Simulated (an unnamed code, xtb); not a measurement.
**Relative energy of two structures of C2H5AlB+**

We compare I, a singlet given by its coordinates, with II, a singlet given by its coordinates. Both are isolated ions in the gas phase, relaxed with B3LYP-D3(BJ)/def2-SVP.

I (Å):

| atom | x (Å) | y (Å) | z (Å) |
| --- | --- | --- | --- |
| C | -2.4555 | 0.4997 | -1.1164 |
| C | 1.1002 | 0.5959 | 0.1154 |
| Al | -0.7097 | 0.5447 | -0.5098 |
| B | -3.4865 | -0.1687 | -0.4615 |
| H | -4.3216 | -0.7545 | 0.1390 |
| H | -2.6555 | 1.0445 | -2.0545 |
| H | 1.1688 | 0.1222 | 1.1095 |
| H | 1.7624 | 0.0539 | -0.5799 |
| H | 1.4462 | 1.6396 | 0.1997 |

Close contacts (Å): C1–Al3 1.85, C1–B4 1.39, C2–Al3 1.92, C1–H6 1.10, C2–H7 1.10, C2–H8 1.10, C2–H9 1.10, B4–H5 1.18.

II (Å):

```xyz
9

C    -0.5034   -1.0393    0.4507
C     1.8902   -2.3136   -0.6178
Al    3.6035   -2.1310   -0.0060
B     0.7361   -1.6960   -0.0980
H    -0.4579    0.0611    0.3923
H    -0.7226   -1.3496    1.4860
H    -1.3550   -1.3664   -0.1786
H     5.0640   -1.9821    0.5063
H     1.7664   -2.9820   -1.4871
```

Close contacts (Å): C1–B4 1.51, C2–Al3 1.83, C2–B4 1.41, C1–H5 1.10, C1–H6 1.10, C1–H7 1.11, C2–H9 1.10, Al3–H8 1.55.

Which of the two would you expect CCSD(T)/def2-TZVP electronic energies to favour?

Structure II; the calculation gives E(II) − E(I) = −2.8 kcal/mol.

How the difference moves with the method:

```tsv
level	geometry	E(II) − E(I) (kcal/mol)	departure from the last row (kcal/mol)	job, with rough time for the two
GFN2-xTB	GFN2-xTB	+6.7	+9.5	optimisation
HF/STO-3G	GFN2-xTB	+0.1	+2.9	single point, 0.84 s
r2SCAN-D4/def2-SVP	GFN2-xTB	−6.7	−3.9	single point, 4.7 s
B3LYP-D3(BJ)/def2-SVP	B3LYP-D3(BJ)/def2-SVP	−5.3	−2.5	optimisation, 3.1 min
HF/def2-TZVP	B3LYP-D3(BJ)/def2-SVP	−3.8	−1.0	part of the CCSD(T) run
MP2/def2-TZVP	B3LYP-D3(BJ)/def2-SVP	−2.7	+0.1	part of the CCSD(T) run
CCSD(T)/def2-TZVP	B3LYP-D3(BJ)/def2-SVP	−2.8		single point, 48 s
```

GFN2-xTB puts the two in the other order. HF/STO-3G finds them nearly level. The largest departure from CCSD(T)/def2-TZVP is that of GFN2-xTB, 9.5 kcal/mol.

With harmonic frequencies from B3LYP-D3(BJ)/def2-SVP (ideal gas, rigid rotor, one conformer each, 400 K, 1 atm): on the last row, ΔE + ΔZPE = −3.4 kcal/mol. A mode under 50 cm⁻¹ makes harmonic enthalpies and free energies unreliable, so none is given.

The correlated steps freeze 8 core orbitals. Codes used: unnamed code, xtb 6.7.1; the last row on 2 threads of Intel(R) Xeon(R) Processor @ 2.50GHz (Skylake/Cascade Lake) on a shared host.
